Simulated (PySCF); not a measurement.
Compound: trans-Zr(py)2F4, C₁₀H₁₀F₄N₂Zr (singlet state).
Bonds: Zr1–N2, Zr1–N13, Zr1–F24, Zr1–F25, Zr1–F26, Zr1–F27, N2–C3, N2–C7, C3–C4, C4–C5, C5–C6, C6–C7, N13–C14, N13–C18, C14–C15, C15–C16, C16–C17, C17–C18. Hydrogens: H8 on C3; H9 on C4; H10 on C5; H11 on C6; H12 on C7; H19 on C14; H20 on C15; H21 on C16; H22 on C17; H23 on C18.

Computed by this run: PBE0-D3(BJ)/def2-SVP geometry optimisation, gas phase, def2 core potentials past Kr (PySCF 2.14.0); density fitting, grid level 1; the optimiser is geomeTRIC in internal coordinates, started from a GFN2-xTB structure with every atom displaced at random (about 0.03 Å).

Step 5: E = -25626.9712 eV
```
atom  x, y, z in Å  |  force x, y, z in eV/Å
Zr1     0.0773   -0.0823    0.0016   -0.462   0.412   0.011
N2     -0.0353   -0.0403    2.3467    0.116  -0.025  -0.071
C3      0.9380    0.6042    2.9962    0.131  -0.089   0.128
C4      0.9815    0.6395    4.3848   -0.127   0.146   0.102
C5     -0.0311    0.0084    5.1094    0.090   0.029  -0.011
C6     -1.0467   -0.6490    4.4198    0.045   0.010   0.025
C7     -1.0064   -0.6515    3.0314   -0.085  -0.022  -0.128
H8      1.7158    1.0797    2.3829   -0.163  -0.035   0.078
H9      1.7778    1.1892    4.8866    0.073  -0.046   0.030
H10    -0.0274    0.0286    6.2041    0.014   0.014  -0.082
H11    -1.8594   -1.1557    4.9444    0.025   0.017  -0.024
H12    -1.7749   -1.1483    2.4331    0.001  -0.009  -0.010
N13    -0.0216    0.0201   -2.3439    0.235  -0.130   0.165
C14    -0.6363    1.0027   -3.0043   -0.056   0.015  -0.021
C15    -0.6487    1.0565   -4.3937   -0.053   0.090  -0.035
C16    -0.0047    0.0489   -5.1071    0.003  -0.007   0.032
C17     0.6361   -0.9685   -4.4029    0.042  -0.268  -0.158
C18     0.6110   -0.9481   -3.0136   -0.030   0.138  -0.240
H19    -1.1265    1.7614   -2.3900   -0.013   0.032   0.021
H20    -1.1593    1.8785   -4.9027    0.035  -0.062   0.045
H21    -0.0025    0.0562   -6.2016    0.008  -0.008   0.073
H22     1.1363   -1.7910   -4.9247   -0.003   0.131   0.063
H23     1.1165   -1.7136   -2.4186   -0.044  -0.031   0.019
F24     1.9827    0.2157   -0.3260    0.045  -0.064   0.006
F25    -1.8484   -0.3291   -0.2426   -0.013  -0.061   0.015
F26    -0.2148    1.8460    0.2718    0.099  -0.186  -0.027
F27     0.3185   -2.0037    0.2794    0.088   0.010  -0.007
```

Step 6: E = -25626.9886 eV
```
atom  x, y, z in Å  |  force x, y, z in eV/Å
Zr1     0.0836   -0.0834    0.0009   -0.231   0.107  -0.049
N2     -0.0167   -0.0302    2.3471    0.110  -0.025   0.136
C3      0.9420    0.6105    3.0244    0.105  -0.018  -0.055
C4      0.9737    0.6563    4.4128   -0.079   0.065  -0.085
C5     -0.0449    0.0185    5.1134   -0.048  -0.052   0.032
C6     -1.0466   -0.6421    4.4050   -0.025  -0.004   0.005
C7     -0.9967   -0.6450    3.0161   -0.016  -0.005  -0.016
H8      1.7170    1.0892    2.4224    0.045   0.064  -0.037
H9      1.7714    1.2001    4.9225   -0.001  -0.053  -0.006
H10    -0.0595    0.0341    6.2049   -0.009   0.001   0.036
H11    -1.8634   -1.1510    4.9182   -0.007  -0.009   0.011
H12    -1.7565   -1.1440    2.4078   -0.001  -0.004   0.012
N13    -0.0081    0.0019   -2.3461    0.129  -0.050  -0.002
C14    -0.6301    0.9908   -2.9939   -0.049   0.042   0.044
C15    -0.6561    1.0564   -4.3820    0.034  -0.065  -0.030
C16    -0.0205    0.0527   -5.1120   -0.008   0.045   0.110
C17     0.6252   -0.9741   -4.4268   -0.092   0.007  -0.011
C18     0.6114   -0.9592   -3.0371    0.040  -0.023  -0.060
H19    -1.1135    1.7460   -2.3673    0.010   0.000  -0.018
H20    -1.1678    1.8805   -4.8794   -0.023   0.029  -0.001
H21    -0.0269    0.0738   -6.2038   -0.002  -0.007  -0.018
H22     1.1212   -1.7858   -4.9575    0.073  -0.030  -0.023
H23     1.1137   -1.7338   -2.4496   -0.026  -0.014  -0.018
F24     1.9935    0.1993   -0.3266   -0.008  -0.048   0.011
F25    -1.8429   -0.3391   -0.2381   -0.007  -0.047   0.019
F26    -0.1938    1.8344    0.2590    0.032   0.099   0.003
F27     0.3389   -2.0024    0.2862    0.055  -0.005   0.011
```

Step 7: E = -25626.9969 eV
```
atom  x, y, z in Å  |  force x, y, z in eV/Å
Zr1     0.0962   -0.0852   -0.0027   -0.097   0.035  -0.013
N2      0.0068   -0.0201    2.3496    0.049  -0.039   0.038
C3      0.9564    0.6223    3.0373   -0.030   0.004  -0.006
C4      0.9534    0.6704    4.4257    0.039   0.006   0.026
C5     -0.0725    0.0293    5.1164   -0.004  -0.009  -0.050
C6     -1.0595   -0.6357    4.3927    0.003   0.026   0.003
C7     -0.9819   -0.6367    3.0050   -0.038  -0.021  -0.044
H8      1.7376    1.1098    2.4478    0.015   0.009  -0.004
H9      1.7491    1.2033    4.9480   -0.003   0.002   0.025
H10    -0.1043    0.0464    6.2083    0.010   0.011   0.005
H11    -1.8846   -1.1462    4.8917    0.002  -0.010  -0.006
H12    -1.7308   -1.1380    2.3854   -0.002  -0.002  -0.002
N13     0.0144   -0.0255   -2.3512    0.057  -0.037   0.033
C14    -0.6198    0.9766   -2.9676    0.023  -0.054  -0.056
C15    -0.6685    1.0577   -4.3536    0.035  -0.059   0.009
C16    -0.0430    0.0611   -5.1012   -0.014   0.047  -0.194
C17     0.6143   -0.9832   -4.4566   -0.138   0.174   0.163
C18     0.6186   -0.9798   -3.0667    0.051  -0.105   0.051
H19    -1.0895    1.7240   -2.3223    0.010   0.004   0.004
H20    -1.1875    1.8877   -4.8346   -0.004   0.002  -0.008
H21    -0.0669    0.1022   -6.1924   -0.011   0.001  -0.028
H22     1.1083   -1.7838   -5.0085    0.013   0.014  -0.001
H23     1.1191   -1.7673   -2.4961    0.002  -0.003   0.016
F24     2.0074    0.1770   -0.3317    0.003  -0.016   0.013
F25    -1.8302   -0.3549   -0.2330    0.001  -0.026   0.014
F26    -0.1652    1.8411    0.2268    0.011   0.047   0.002
F27     0.3701   -1.9983    0.3039    0.016   0.000   0.011
```

Step 8: E = -25627.0008 eV
```
atom  x, y, z in Å  |  force x, y, z in eV/Å
Zr1     0.1005   -0.0847    0.0008   -0.025   0.088   0.003
N2      0.0182   -0.0165    2.3535    0.044  -0.018  -0.065
C3      0.9627    0.6267    3.0487   -0.016   0.044  -0.064
C4      0.9507    0.6778    4.4370   -0.016  -0.079  -0.029
C5     -0.0826    0.0334    5.1126    0.003   0.012   0.033
C6     -1.0626   -0.6318    4.3802   -0.084  -0.044   0.032
C7     -0.9786   -0.6372    2.9932    0.092   0.072   0.060
H8      1.7469    1.1187    2.4646   -0.019  -0.028   0.003
H9      1.7432    1.2046    4.9698   -0.007   0.021   0.010
H10    -0.1251    0.0499    6.2046   -0.003  -0.001  -0.009
H11    -1.8901   -1.1437    4.8738    0.002  -0.004   0.009
H12    -1.7221   -1.1398    2.3680    0.016   0.010  -0.008
N13     0.0237   -0.0362   -2.3503    0.015  -0.006   0.067
C14    -0.6128    0.9682   -2.9616    0.049  -0.079  -0.063
C15    -0.6727    1.0537   -4.3473   -0.033   0.059  -0.047
C16    -0.0552    0.0652   -5.1105   -0.012   0.017   0.015
C17     0.6022   -0.9775   -4.4628    0.017  -0.024  -0.004
C18     0.6208   -0.9891   -3.0733   -0.032   0.002  -0.005
H19    -1.0748    1.7166   -2.3122    0.003   0.007   0.007
H20    -1.1968    1.8875   -4.8175    0.001  -0.003   0.005
H21    -0.0865    0.1088   -6.2022   -0.002  -0.004   0.015
H22     1.0976   -1.7748   -5.0203   -0.009   0.019   0.009
H23     1.1209   -1.7841   -2.5129    0.011   0.008   0.010
F24     2.0128    0.1678   -0.3247    0.005  -0.004   0.006
F25    -1.8254   -0.3644   -0.2253    0.003  -0.016   0.014
F26    -0.1522    1.8494    0.2142    0.003  -0.054  -0.004
F27     0.3849   -1.9942    0.3203   -0.006   0.006   0.001
```

Q: Estimate the geometry and energy of step 9. (The exact step hangs on the optimiser's Hessian estimate; all steps are aligned on step 8, rigid shifts and turns removed.)

A: E = -25627.0016 eV, largest force 0.115 eV/Å
```
atom  x, y, z in Å  |  force x, y, z in eV/Å
Zr1     0.1017   -0.0836    0.0021   -0.009   0.039  -0.020
N2      0.0236   -0.0147    2.3522    0.022  -0.011   0.020
C3      0.9655    0.6284    3.0497    0.000   0.033  -0.011
C4      0.9496    0.6756    4.4385   -0.013  -0.049  -0.038
C5     -0.0861    0.0320    5.1112   -0.018  -0.004   0.075
C6     -1.0673   -0.6335    4.3801    0.049   0.028  -0.039
C7     -0.9727   -0.6340    2.9934   -0.038  -0.017  -0.009
H8      1.7502    1.1200    2.4680    0.015  -0.004  -0.010
H9      1.7393    1.2026    4.9761   -0.013   0.010  -0.004
H10    -0.1291    0.0498    6.2026    0.000  -0.001   0.013
H11    -1.8957   -1.1471    4.8704    0.004   0.003   0.000
H12    -1.7131   -1.1354    2.3637    0.000  -0.001  -0.003
N13     0.0246   -0.0369   -2.3492    0.002   0.018  -0.037
C14    -0.6095    0.9651   -2.9674   -0.041   0.078   0.069
C15    -0.6768    1.0577   -4.3524    0.058  -0.091   0.039
C16    -0.0596    0.0651   -5.1102   -0.009   0.009  -0.032
C17     0.5989   -0.9768   -4.4611    0.008  -0.012  -0.006
C18     0.6204   -0.9904   -3.0717   -0.018  -0.008  -0.018
H19    -1.0676    1.7158   -2.3173   -0.003   0.004   0.004
H20    -1.2013    1.8921   -4.8202    0.002  -0.004   0.008
H21    -0.0917    0.1038   -6.2016    0.005  -0.008  -0.009
H22     1.0940   -1.7728   -5.0190    0.000  -0.003  -0.010
H23     1.1219   -1.7848   -2.5115    0.006   0.008  -0.002
F24     2.0145    0.1686   -0.3226    0.005  -0.004   0.003
F25    -1.8238   -0.3676   -0.2207   -0.003  -0.014   0.012
F26    -0.1507    1.8477    0.2135   -0.008   0.007   0.004
F27     0.3881   -1.9922    0.3240   -0.003  -0.006   0.001
```

The energy changes by -0.0008 eV. The first-order estimate −F·Δx gives -0.0036 eV and the mean of the old and new forces, exact on a quadratic surface, -0.0008 eV. The step makes an angle of 66° with the force vector and moves no atom by more than 0.011 Å.

What follows is the cost of the whole optimisation. The run took 6.5 min wall, 16 min CPU on AMD EPYC 9R45, 2 threads (shared host), and the process peaked at 3.0 GiB of memory.
